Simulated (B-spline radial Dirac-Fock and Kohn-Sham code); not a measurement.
**Am³⁴⁺: scattering cross sections and density moments**

System: Am³⁴⁺, configuration 1s2 2s2 2p6 3s2 3p6 3d10 4s2 4p6 4d10 4f14 5s1.

Input of the calculation (task.json; shells as n, l, electrons):

```json
{"items": [{
  "Z": 95,
  "q": 34,
  "cfg": [[1, 0, 2], [2, 0, 2], [2, 1, 6], [3, 0, 2], [3, 1, 6], [3, 2, 10], [4, 0, 2], [4, 1, 6], [4, 2, 10], [4, 3, 14], [5, 0, 1]],
  "A": 243,
  "rrms": 5.9048,
  "do": ["scatter"],
  "s": [0.0, 0.05, 0.1, 0.15, 0.2, 0.25, 0.3, 0.35, 0.4, 0.45, 0.5, 0.6, 0.7, 0.8, 0.9, 1.0, 1.1, 1.2, 1.4, 1.6, 1.8, 2.0, 2.5, 3.0, 3.5, 4.0, 5.0, 6.0],
  "pz": [0, 0.1, 0.13, 0.18, 0.24, 0.33, 0.44, 0.59, 0.79, 1.1, 1.4, 1.9, 2.6, 3.5, 4.7, 6.3, 8.5, 11.0, 15.0, 21.0, 28.0],
  "hv_scatter": [1000, 5000, 10000, 17479.3, 30000, 50000, 100000, 1000000]
}]}
```

Run with: `python xray_run.py task.json out`

Method: Dirac-Fock orbitals of the configuration average with a finite nucleus. Computed with a B-spline atomic structure program.

- Sum of ⟨r⟩: 13.81 bohr
- Sum of ⟨r²⟩: 4.615 bohr²
- Sum of ⟨1/r⟩: 793.88 per bohr
- Langevin diamagnetic susceptibility: -3.65 × 10⁻⁶ cm³/mol
- Lamb shielding (α²/3)Σ⟨1/r⟩: 14090 ppm

Coherent scattering is the Thomson cross section weighted by f₀², without anomalous dispersion; incoherent scattering is Klein-Nishina weighted by S. The Lamb formula is the non-relativistic shielding expression. Electron correlation is left out. A dash stands where the photon energy is too low for the approximation behind that column; near and below the binding energies the other columns are rough too.

```
hν (keV)  coherent (b)  incoherent (b)  incoherent per electron (b)
       1          2466               –                            –
       5          2268           1.281                       0.0210
      10          1804           4.002                       0.0656
 17.4793          1156           8.199                        0.134
      30         607.7           13.53                        0.222
      50         303.2           18.58                        0.305
     100         101.6           22.27                        0.365
    1000         1.546           12.64                        0.207
```

Incoherent scattering overtakes coherent scattering between 100 and 1000 keV.
